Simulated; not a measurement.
Bi2+, 81 electrons, occupied as [Hg] 6p1. Method: Dirac Kohn-Sham, LDA (Slater exchange, Perdew-Wang correlation), spin-unpolarised, spherical densities, point nucleus; open shells fill j = l - 1/2 first; computed with a radial shooting solver on a logarithmic mesh with Libxc functionals.

Normalised radial functions P(r) = r R(r) (large component), r in bohr:

r            5p1/2
0.0009547   0.0126
0.001294    0.0170
0.001754    0.0233
0.002377    0.0323
0.003221    0.0454
0.004365    0.0643
0.005916    0.0913
0.007954    0.1280
0.01078     0.1781
0.01461     0.2391
0.0198      0.3019
0.02683     0.3429
0.03637     0.3209
0.04929     0.1873
0.0668     -0.0726
0.09053    -0.3695
0.1227     -0.4784
0.1663     -0.1815
0.2254      0.4040
0.3054      0.7026
0.4139      0.2292
0.561      -0.7026
0.7603     -1.2501
1.022      -1.0609
1.385      -0.5321
1.877      -0.1587
2.544      -0.0259
3.448      -0.0020
4.674      -0.0001
6.334      0.0000
8.584      0.0000

5p1/2: eigenvalue -131.31 eV, 3 radial nodes at r = 0.0620, 0.184, 0.448 bohr, <r> = 0.884 bohr, 90 % of the charge inside 1.27 bohr.

Timing: the calculation behind this took 0.27 s of wall time on one thread (processor not recorded).
